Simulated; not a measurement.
The cobalt ion Co12+, 15 electrons, occupied as [He] 2s2 2p5 3s2 3p3 3d1 (not the ground configuration). Calculated with a radial shooting solver on a logarithmic mesh with Libxc functionals: non-relativistic Kohn-Sham, SOGGA, spin-unpolarised, spherical densities, point nucleus.

Unscreened Slater integrals over Kohn-Sham orbitals (cm^-1). Empty in this configuration: 4s.

F0(3d,3d): 323760
F2(3d,3d): 164770
F4(3d,3d): 105960
F0(3d,3p): 307650
F2(3d,3p): 150630
G1(3d,3p): 170170
G3(3d,3p): 111030
F0(3d,3s): 305110
G2(3d,3s): 129230
F0(3d,2p): 417540
F2(3d,2p): 111620
G1(3d,2p): 96760
G3(3d,2p): 55479
F0(3d,4s): 181580
G2(3d,4s): 17713
F0(3p,3p): 298100
F2(3p,3p): 151440
F0(3p,3s): 295640
G1(3p,3s): 194870
F0(3p,2p): 397110
F2(3p,2p): 92554
G0(3p,2p): 36784
G2(3p,2p): 39583
F0(3p,4s): 179250
G1(3p,4s): 18184
F0(3s,3s): 293770
F0(3s,2p): 386430
G1(3s,2p): 36791
F0(3s,4s): 178720
G0(3s,4s): 13617
F0(2p,2p): 906260
F2(2p,2p): 429640
F0(2p,4s): 204420
G1(2p,4s): 10171
F0(4s,4s): 145280

Derived for the open shells (J is the average intra-shell exchange parameter used in DFT+U). 2p: J = F2/5 = 85930 cm^-1. 3p: J = F2/5 = 30290 cm^-1. 3d: Racah B = F2/49 - 5 F4/441 = 2161 cm^-1, C = 35 F4/441 = 8410 cm^-1, C/B = 3.89, F4/F2 = 0.643, J = (F2 + F4)/14 = 19340 cm^-1.

Time and hardware: the run behind this took 0.1 s (wall time) on one thread (processor not recorded).
